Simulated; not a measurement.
Reaction (ligand exchange at the Si–S bond): `C[Si@@H](Cl)S[Si@@H](F)Cl` + `S[SiH2]Cl` → `F[SiH](Cl)S[SiH2]Cl` + `C[SiH](S)Cl`

Calculated with an electronic-structure code (gas phase, PBE0-D4/def2-TZVP geometries, no zero-point term in ΔE). CCSD(T)/CBS is the MP2 limit (def2-TZVPP, def2-QZVPP) plus CCSD(T) − MP2 in def2-TZVPP, frozen cores. Functionals use def2-TZVPP. B3LYP here is the variant with VWN-RPA as its local correlation; programs differ in this. Each species was taken in one conformer, which may not be the lowest.

| level | ΔE (kJ/mol) | difference from CCSD(T)/CBS |
| --- | --- | --- |
| PBE-D4 | 6.0 | -0.1 |
| r2SCAN-D4 | 6.2 | 0.1 |
| PBE0-D4 | 6.1 | 0.0 |
| B3LYP-D4 | 5.6 | -0.5 |
| ωB97X-V | 6.2 | 0.1 |
| ωB97M-V | 6.4 | 0.3 |
| B2PLYP | 5.4 | -0.7 |
| r2SCAN | 5.9 | -0.2 |
| PBE0 | 5.7 | -0.4 |
| B3LYP | 4.8 | -1.3 |
| HF/def2-TZVPP | 4.2 | -1.9 |
| MP2/def2-TZVPP | 6.3 | 0.2 |
| CCSD/def2-TZVPP | 5.9 | -0.2 |
| CCSD(T)/def2-TZVPP | 6.2 | 0.1 |
| SCS-MP2/def2-QZVPP | 5.6 | -0.5 |
| HF/CBS(def2) | 4.0 | -2.1 |
| CCSD(T)/CBS | 6.1 | 0 |

Largest T1 diagnostic among the species: 0.011.

CCSD(T)/CBS has its own doubt, a few kJ/mol and more with outer-core shells, so smaller differences from it don't rank the levels.

Wall-clock times of runs on species here (6 to 12 atoms): PBE-D4/def2-TZVPP single point (4 runs), 1.6 to 5.5 s each on 2 threads, plus one NVIDIA H100 GPU for 2 of the runs; PBE0-D4/def2-TZVP vibrational analysis (2 runs), 44 s to 2.1 min each on 2 threads. The processor was AMD EPYC 7R13 (where recorded). Some hosts and some GPUs were shared, and the program was a development build.
